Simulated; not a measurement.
Species: BaCl₂ (charge 0, triplet: an excited state; the ground state is a closed-shell singlet). 
Structure (B3LYP-D3(BJ)/def2-TZVP minimum search):
```xyz
3

Ba     0.0000     0.0000     0.0000
Cl     0.0000     0.0000     2.8215
Cl     0.0000     0.0000    -2.8215
```
Charge 0, spin multiplicity 3.

### Question
Give the harmonic wavenumbers at B3LYP-D3(BJ)/def2-TZVP (finite differences of forces, unscaled).

### Answer
35, 35, 170, 191 cm⁻¹. Zero-point energy 0.6 kcal/mol.
